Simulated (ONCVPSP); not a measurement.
# Cutoff test, californium (Cf), ONCV

```
Element                 : Cf (Z = 98)
Generator               : ONCVPSP 4.0.1
Type                    : optimised norm-conserving Vanderbilt (ONCV)
Functional              : PBEsol
Relativity              : scalar-relativistic
Frozen core             : [Xe] 4f14 5d10
Valence charge          : 20
Reference configuration : 5f10 6s2 6p6 7s1 7p1
Partial waves           : 6s+7s: rc 2.10 bohr, ncon 3, nbas 7, qcut 3.3 1/bohr, 2 projectors; 6p+7p: rc 2.15 bohr, ncon 4, nbas 7, qcut 3.8 1/bohr, 3 projectors, debl 1.8 Ha; d scattering state at 0.3 Ha: rc 2.10 bohr, ncon 5, nbas 9, qcut 3.3 1/bohr, 2 projectors, debl 2.3 Ha; 5f: rc 1.25 bohr, ncon 5, nbas 10, qcut 8.5 1/bohr, 1 projector
Local potential         : polynomial inside 1.15 bohr (lpopt 5, dvloc0 -1 Ha)
Core correction         : none
```

In the d channel the program set the typed energies aside and used 0.050, 2.350 Ha.

**Question.** For each optimised wave give the share of its norm inside rc, the residual kinetic energy above qcut (Ha) and the cutoffs (Ha) for errors of 10, 1, 0.1 and 0.01 mHa per electron.

**Answer.**

```csv
wave,norm inside rc,residual KE,10 mHa,1 mHa,0.1 mHa,0.01 mHa
6s,0.958,5.2e-04,3.1,4.3,30.7,62.9
7s,0.066,1.2e-03,2.6,6.0,32.5,44.6
6p,0.829,7.5e-04,4.4,6.1,28.6,34.8
7p,0.024,1.2e-04,2.9,4.4,8.1,20.6
p projector 3,0.130,4.6e-03,5.5,11.4,23.6,39.2
d projector 1,0.053,3.8e-04,3.0,4.7,6.8,18.9
d projector 2,0.123,3.2e-02,6.0,7.9,36.6,81.4
5f,0.639,8.7e-02,151.2,257.4,282.6,334.6
```

The occupied waves need 257 Ha and 283 Ha for 1 and 0.1 mHa. Note: ghosts flagged at negative energy: s at -138.0 eV; GHOST(+) flagged for d at 115.1 eV, p at 137.6 eV. A true bound ghost makes a file unfit for plane-wave use.

Cost: the ONCVPSP run behind this took 6.8 s of wall time on one thread (processor not recorded).
